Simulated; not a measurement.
All-electron atom: Pu4+ in [Rn] 5f3.75 6d0.25 (fractional occupations, a model configuration). All-electron calculation, scalar-relativistic Kohn-Sham, exchange-only r2SCAN, spin-polarised, spherical densities, finite nucleus; open shells are filled with parallel spins first (spin-orbit coupling, left out, can overturn this in heavy ions); meta-GGA in the generalised Kohn-Sham scheme; Fermi nuclear charge, rms radius 5.8948 fm. Program: a radial shooting solver on a logarithmic mesh with Libxc functionals.

Local quantities along the radius. ELF = 1/(1 + alpha^2) is the electron localisation function; alpha = (tau - tau_W)/tau_unif compares the Pauli kinetic energy density with that of the uniform gas (summed over spins). tau is taken from the large components.

```
   r/bohr * ELF (the largest magnitude, 0.999, reaches the edge; | marks zero)
 0.001539 |                                                      *
 0.002086 |                                                      *
 0.002827 |                                                      *
   0.0038 |                                                      *
 0.005151 |                                                     *
 0.006981 |                                                    *
 0.009461 |                                               *
  0.01272 |                                *
  0.01724 |                  *
  0.02336 |                      *
  0.03166 |                                    *
  0.04257 |                                        *
  0.05769 |                           *
  0.07819 |                   *
    0.106 |                                   *
   0.1425 |                                  *
   0.1931 |                *
   0.2617 |                                 *
   0.3546 |                                    *
   0.4768 |                *
   0.6462 |                               *
   0.8758 |                             *
    1.187 |                     *
    1.596 |                                 *
    2.163 |                            *
    2.931 |    *
    3.972 *
    5.341 *
```

On this mesh the ELF has minima near r = 0.020, 0.078, 0.19, 0.48, 1.2 bohr, which separate the shells, and maxima near 0.043 (0.74), 0.12 (0.71), 0.30 (0.72), 0.75 (0.65), 1.9 (0.63).

Time and hardware: the run behind this took 0.35 s (wall time) on one thread (processor not recorded).
